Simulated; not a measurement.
Ti(C5H4CF3)Cl3 (C₆H₄Cl₃F₃Ti). Total charge 0; triplet. Geometry PBE-D4/def2-SVP, that of the neutral singlet; atoms count from 1.

```xyz
17

Ti    0.327   -1.251   -0.810
C    -0.272    0.825    0.159
C    -0.826    1.959   -0.657
F    -1.772    1.532   -1.522
F    -1.407    2.881    0.151
F     0.142    2.583   -1.357
C    -1.047   -0.179    0.812
C    -0.145   -1.032    1.504
C     1.182   -0.540    1.298
C     1.106    0.612    0.474
H    -2.134   -0.294    0.743
H    -0.414   -1.942    2.054
H     2.103   -1.006    1.668
H     1.943    1.206    0.091
Cl    1.306   -0.272   -2.529
Cl   -1.593   -1.990   -1.615
Cl    1.501   -3.094   -0.463
```

Single mean-field runs in def2-TZVP are fitted with def2-universal-jkfit. At PBE0-D4/def2-TZVP a singlet of charge 0 lies 2.95 eV below the triplet at the same geometry.

Question: Estimate the Mulliken populations from the PBE0/def2-TZVP orbitals of the program.

Answer: 
```csv
atom,charge (e),spin (α − β),d electrons
Ti1,0.61,0.89,2.58
C2,-0.05,-0.06,–
C3,0.44,0.00,–
F4,-0.14,0.00,–
F5,-0.15,0.00,–
F6,-0.15,0.00,–
C7,-0.15,0.22,–
C8,-0.06,0.11,–
C9,-0.11,0.00,–
C10,-0.09,0.32,–
H11,0.20,0.00,–
H12,0.18,-0.01,–
H13,0.18,0.00,–
H14,0.20,-0.01,–
Cl15,-0.27,0.26,–
Cl16,-0.27,0.28,–
Cl17,-0.35,0.00,–
```
Mulliken values depend strongly on the basis.

Question: Where does the spin sit?

Answer: Summed by element: Ti 0.89, C 0.59, F 0.00, H -0.02, Cl 0.54, of 2 unpaired in all. Largest on single atoms: Ti1 0.89, C10 0.32, Cl16 0.28.

Question: And the Mayer bond orders between heavy atoms (over 0.3)?

Answer: Ti1–Cl15 0.95 (2.21 Å); Ti1–Cl16 0.95 (2.21 Å); Ti1–Cl17 1.07 (2.21 Å); C2–C3 1.04 (1.50 Å); C2–C7 1.24 (1.43 Å); C2–C10 1.16 (1.43 Å); C3–F4 1.15 (1.35 Å); C3–F5 1.15 (1.36 Å); C3–F6 1.15 (1.35 Å); C7–C8 1.17 (1.42 Å); C8–C9 1.38 (1.43 Å); C9–C10 1.22 (1.42 Å).
